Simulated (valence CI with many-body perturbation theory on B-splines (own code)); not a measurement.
Results of a calculation; reference values are marked as such.
# Basis-set convergence for Ra6+

Method: valence CI with perturbative core correlation (CI+MBPT): four valence electrons over a frozen Dirac-Fock core [Xe] 4f14 5d10, radial functions for each j: 9 s, 9 p, 8 d, 6 f, 3 g, 1 h, with the one-electron correlation potential Σ1 (screened to all orders), the two-electron term Σ2, the three-electron term Σ3, Breit, model QED; selected single and double excitations, second order for the rest, scaled by the run's own slope (own B-spline code, finite nucleus).

With an open or low-lying f shell, different configurations can be misplaced against each other by up to about 5,000 cm⁻¹. No measured spectrum was set against this ion. As an estimate, levels hold to about 250 cm⁻¹ or 0.2 % of their energy and the worst to 1 %, as in measured heavy ions of charge 2 to 7; those with d or f electrons hold less well.

The reference run has the lowest level (6s^2 6p1/2^2) J=0 and an ionisation energy of 84.0032 eV. Its largest variational space holds 20000 state functions.

Levels are named by their leading jj configuration (3d3/2^4 stands for four electrons in 3d with j = 3/2), which in mixed levels can hold well under half, so a name can repeat and another be missing. Letters in brackets count levels of one name in rising energy.

Changed runs:
A. basis 6 s, 6 p, 5 d, 3 f, 1 g
B. basis 5 s, 5 p, 4 d, 2 f

Excitation energies of the reference run in cm⁻¹, and shifts in cm⁻¹:

| Level | Reference | A | B |
| --- | --- | --- | --- |
| (6s^2 6p1/2 6p3/2) J=1 | 52432 | -80 | -313 |
| (6s^2 6p1/2 6p3/2) J=2 | 58699 | -25 | -78 |
| (6s^2 6p3/2^2) J=2 | 116590 | -78 | -237 |
| (6s^2 6p3/2^2) J=0 | 132717 | +20 | +327 |
| (6s 6p1/2^2 6p3/2) J=2 | 175085 | -183 | -546 |
| (5f5/2 6s^2 6p1/2) J=3 | 195139 | +391 | +1457 |
| (6s 6p1/2^2 6p3/2) J=1 | 195312 | -61 | -86 |
| (5f7/2 6s^2 6p1/2) J=3 | 202261 | +423 | +1387 |
| (5f5/2 6s^2 6p1/2) J=2 | 204251 | +546 | +1802 |
| (5f7/2 6s^2 6p1/2) J=4 | 204482 | +555 | +1841 |
| (6s 6p1/2 6p3/2^2) J=2 [a] | 221800 | -216 | -715 |
| (6s^2 6p1/2 6d3/2) J=2 | 225564 | -19 | -306 |
| Ionisation energy (eV) | 84.0032 | -0.0291 | -0.1139 |

Time and hardware: 3 timed runs behind this took 2 to 3.9 min of wall time each, on one thread of Arm Neoverse N1. The hosts were shared with other jobs.
